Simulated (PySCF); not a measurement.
C2HO (SMILES [CH-]=C=O), charge -1, singlet, geometry from GFN2-xTB (in this run its highest filled SCF level lies above zero, so its values depend strongly on the basis, on diffuse functions most of all); PBE/def2-SVP run with PySCF.

Starting point, a job that works:

Here is a job for PySCF.
```python
from pyscf import gto, scf, dft

mol = gto.M(
    atom='''
C     0.017882   -0.126888   -1.227557
C     0.012039   -0.079027   -0.004614
H     0.100932   -0.678824   -2.129085
O    -0.035057    0.239289    1.190263
''',
    basis='def2-svp',
    charge=-1,
    spin=0,
    verbose=4,
)

mf = dft.RKS(mol)
mf.xc = 'pbe'
mf.kernel()
```

It converges to -151.69785 Eh.

Edit:
```diff
 mf = dft.RKS(mol)
-mf.xc = 'pbe'
+mf.xc = 'pbe,lyp'
 mf.kernel()
```

Problem. Predict the outcome of the edited job.

Solution. The correlation part of another functional was typed. The run ends without an error, but with the wrong result: -151.72346 Eh against -151.69785 Eh for the correct input (-16.07 kcal/mol). Signs: functional in use pbe,lyp in place of pbe.

Edit:
```diff
 mf = dft.RKS(mol)
-mf.xc = 'pbe'
+mf.xc = ',pbe'
 mf.kernel()
```

Problem. Predict the outcome of the edited job.

Solution. A comma was put ahead of the name, which keeps the correlation part alone. The run ends without an error, but with the wrong result: -133.08422 Eh against -151.69785 Eh for the correct input (18.61 Eh). Signs: functional in use ,pbe in place of pbe.
